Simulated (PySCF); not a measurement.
Job file and geometry (Å, from GFN2-xTB) of a spin–spin coupling run on `O=C1CC(=O)C1B(F)F`, C₄H₃BF₂O₂, B3LYP/pcJ-1 indirect spin-spin coupling, non-relativistic, gas phase in PySCF 2.14.0, density-fitted response routines; density fitting, a coarse starting grid and PySCF grid level 2 are the driver's defaults:

```
$ OMP_NUM_THREADS=1 python probes_run.py task.json out

{"job": {"kind": "j", "xc": "B3LYP", "basis": "pcJ-1"}, "charge": 0, "multiplicity": 1}
O      0.331757    -2.121312    -0.930175
C      0.414499    -1.044288    -0.433864
C      1.437825     0.073572    -0.483578
C      0.695887     0.710484     0.675381
O      0.928505     1.603537     1.424727
C     -0.461123    -0.296511     0.583178
B     -1.790131     0.304606    -0.030202
F     -2.968360     0.147286     0.518535
F     -1.777359     1.006059    -1.141324
H      1.392913     0.661078    -1.400877
H      2.477083    -0.202896    -0.309773
H     -0.680297    -0.842301     1.501946
```

**Question.** What does the program print?

**Answer.** 
```
coarse grid: 11640 points
cycle   1  E = -528.9278759991  dE =  1.650e+00  |g| = 1.300e+00  |ddm| = 3.285e+00
cycle   2  E = -527.6139798198  dE =  1.314e+00  |g| = 2.974e+00  |ddm| = 3.334e+00
cycle   3  E = -529.2040428991  dE = -1.590e+00  |g| = 3.524e-01  |ddm| = 2.618e+00
cycle   4  E = -529.2258807863  dE = -2.184e-02  |g| = 1.357e-01  |ddm| = 2.961e-01
cycle   5  E = -529.2285987456  dE = -2.718e-03  |g| = 3.639e-02  |ddm| = 8.012e-02
cycle   6  E = -529.2288423941  dE = -2.436e-04  |g| = 8.589e-03  |ddm| = 2.793e-02
cycle   7  E = -529.2288550856  dE = -1.269e-05  |g| = 2.080e-03  |ddm| = 6.005e-03
cycle   8  E = -529.2288558828  dE = -7.972e-07  |g| = 6.348e-04  |ddm| = 2.402e-03
final grid: 117784 points
cycle   9  E = -529.3203699707  dE = -2.432e-04  |g| = 8.120e-03  |ddm| = 1.698e-02
cycle  10  E = -529.3203307663  dE =  3.920e-05  |g| = 1.639e-02  |ddm| = 1.442e-02
cycle  11  E = -529.3203802199  dE = -4.945e-05  |g| = 1.980e-03  |ddm| = 1.124e-02
cycle  12  E = -529.3203808064  dE = -5.865e-07  |g| = 7.300e-04  |ddm| = 1.842e-03
cycle  13  E = -529.3203809004  dE = -9.396e-08  |g| = 1.374e-04  |ddm| = 4.888e-04
cycle  14  E = -529.3203809032  dE = -2.840e-09  |g| = 2.822e-05  |ddm| = 9.773e-05
cycle  15  E = -529.3203809033  dE = -1.338e-10  |g| = 9.192e-06  |ddm| = 2.273e-05
converged SCF energy = -529.3203809033

Indirect spin-spin couplings (Hz)
  i      j    bonds     total        FC       PSO       DSO        SD
  0 O    6 B    3     -1.102    -0.742    -0.256    -0.005    -0.099
  0 O    7 F    4     -0.520    -0.256    -0.689     0.082     0.343
  0 O    8 F    4     -0.887     0.050    -0.785     0.057    -0.209
  0 O    9 H    3     -1.134    -1.231    -0.073     0.170         -
  0 O   10 H    3     -0.803    -0.952     0.013     0.136         -
  0 O   11 H    3     -0.774    -0.967     0.086     0.107         -
  1 C    6 B    2     -3.278    -3.291    -0.040     0.156    -0.103
  1 C    7 F    3      1.280     1.503     0.564    -0.105    -0.682
  1 C    8 F    3      0.025    -0.600     0.179     0.187     0.258
  1 C    9 H    2     -6.925    -7.136     0.134     0.077         -
  1 C   10 H    2     -4.710    -4.814     0.114    -0.010         -
  1 C   11 H    2     -4.539    -4.628     0.005     0.083         -
  2 C    6 B    3      0.552     0.656    -0.118     0.017    -0.003
  2 C    7 F    4      6.003     5.761     0.332    -0.260     0.170
  2 C    8 F    4      1.096     1.207    -0.191     0.056     0.023
  2 C    9 H    1    138.422   136.648     0.809     0.965         -
  2 C   10 H    1    142.803   141.177     0.699     0.926         -
  2 C   11 H    3      3.444     3.669     0.147    -0.371         -
  3 C    6 B    2     -3.276    -3.289    -0.040     0.156    -0.103
  3 C    7 F    3      1.271     1.494     0.563    -0.105    -0.681
  3 C    8 F    3      0.034    -0.590     0.178     0.188     0.259
  3 C    9 H    2     -6.942    -7.153     0.134     0.077         -
  3 C   10 H    2     -4.715    -4.819     0.114    -0.010         -
  3 C   11 H    2     -4.530    -4.619     0.006     0.083         -
  4 O    6 B    3     -1.101    -0.741    -0.256    -0.005    -0.099
  4 O    7 F    4     -0.521    -0.256    -0.688     0.082     0.341
  4 O    8 F    4     -0.885     0.050    -0.786     0.057    -0.206
  4 O    9 H    3     -1.134    -1.231    -0.073     0.170         -
  4 O   10 H    3     -0.801    -0.951     0.013     0.136         -
  4 O   11 H    3     -0.773    -0.965     0.086     0.106         -
  5 C    6 B    1     75.471    76.435    -1.686     0.461     0.261
  5 C    7 F    2     19.277    23.901    -5.371     0.054     0.693
  5 C    8 F    2     29.923    35.370    -6.249     0.068     0.733
  5 C    9 H    3     -0.868    -0.599    -0.071    -0.197         -
  5 C   10 H    3      5.729     5.936     0.161    -0.369         -
  5 C   11 H    1    143.161   141.216     0.766     1.179         -
  6 B    7 F    1   -127.343   -74.343   -54.383     1.029     0.355
  6 B    8 F    1   -124.266   -72.813   -52.953     1.089     0.410
  6 B    9 H    4      5.164     5.193    -0.111     0.077     0.006
  6 B   10 H    4     -2.787    -2.764     0.328    -0.361     0.011
  6 B   11 H    2    -13.466   -13.354    -0.471     0.304     0.055
  7 F    8 F    2   -207.331    55.144  -266.965    -0.894     5.385
  7 F    9 H    5      3.231     3.090     1.043    -0.933     0.031
  7 F   10 H    5     -1.902    -1.934     1.130    -1.207     0.109
  7 F   11 H    3      3.486     5.388    -1.918     0.324    -0.309
  8 F    9 H    5     -0.456    -0.140    -1.224     0.865     0.043
  8 F   11 H    3     13.542    14.696     0.477    -1.645     0.013
  9 H   10 H    2    -24.846   -25.089     2.340    -2.097         -
  9 H   11 H    4     -3.544    -3.389     2.021    -2.176         -
 10 H   11 H    4     11.511    11.600     1.226    -1.316         -
```

Size and cost of the density-fitted run: 273 basis functions, 71 s wall time on 1 thread of an Arm Neoverse V1, shared host; peak memory 1.1 GiB.
